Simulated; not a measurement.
Program: an electronic-structure code. Geometries: PBE0-D4/def2-TZVP. ΔE: electronic, gas phase. CCSD(T)/CBS is the MP2 limit (def2-TZVPP, def2-QZVPP) plus CCSD(T) − MP2 in def2-TZVPP, frozen cores. DFT in def2-TZVPP. B3LYP here is the variant with VWN-RPA as its local correlation; programs differ in this. One conformer a species, not always the lowest.

Reaction (substitution at a C–Si bond): `C#C[SiH2]CC` + `CC(O)O` → `C#COC(C)O` + `CC[SiH3]`

Task: Is it downhill or uphill in electronic energy at CCSD(T)/CBS, and by how much? (An estimate is asked.)

Result: Computed: Uphill: ΔE = +137.4 kJ/mol.

Task: What do these levels give: r2SCAN-D4, PBE0-D4, B2PLYP, r2SCAN, B3LYP, MP2/def2-QZVPP? (Estimate.)

Result: The calculation gave: r2SCAN-D4 121.8, PBE0-D4 119.1, B2PLYP 126.5, r2SCAN 121.6, B3LYP 118.8, MP2/def2-QZVPP 141.0 kJ/mol.

Largest T1 diagnostic among the species: 0.012.

From PBE to PBE0 (25 % exact exchange), in def2-TZVPP and without D4, ΔE moves by +4.8 kJ/mol. In def2-TZVPP, CCSD(T) changes the Hartree–Fock value by +7.2 kJ/mol (the triples alone add −0.4 kJ/mol) and MP2 changes it by +12.7 kJ/mol.

Wall times of runs on species here (10 to 13 atoms): PBE0-D4/def2-TZVPP single point (4 runs), 2.4 to 3.2 s each; CCSD(T)/def2-TZVPP single point (4 runs), 73 s to 4.5 min each. They ran on 2 to 4 threads of Arm Neoverse V1 or Arm Neoverse V2 (where recorded). Some hosts were shared, and the program was a development build.
